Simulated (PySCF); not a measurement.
Cost against size for one kind of job: PySCF 2.14.0, density-fitted response routines, GIAO PBE0/pcSseg-1 NMR shielding, non-relativistic, gas phase; work: shieldings, ring-centre shieldings, charges and field gradients. Hardware: an Arm Neoverse V1 with one thread (shared host). Other jobs ran on the host; a repeat could differ by tens of per cent or more. Peak memory is the resident size of the whole Python process, interpreter and libraries included.

| species (SMILES) | atoms | electrons | basis functions | SCF cycles | wall time | peak memory |
| --- | --- | --- | --- | --- | --- | --- |
| C=C[C@@H]1C=C[SiH2][SiH2]1 | 17 | 68 | 183 | 14 | 33 s | 0.83 GiB |
| N#CC[C@@H]1C=CC[SiH2]1 | 17 | 66 | 188 | 14 | 31 s | 1.0 GiB |
| CB(C)[C@H]1CSBS1 | 18 | 76 | 200 | 13 | 38 s | 0.92 GiB |
| ClB(Cl)c1cc[n+]([GaH3-])cc1 | 17 | 114 | 243 | 12 | ? | ? |
| [AlH3-][O+]1CC[C@H](C(Cl)(Cl)Cl)C1 | 20 | 112 | 248 | 14 | ? | ? |

Estimate the withheld figures.

`ClB(Cl)c1cc[n+]([GaH3-])cc1`: 70 s, 1.1 GiB; `[AlH3-][O+]1CC[C@H](C(Cl)(Cl)Cl)C1`: 77 s, 1.1 GiB.
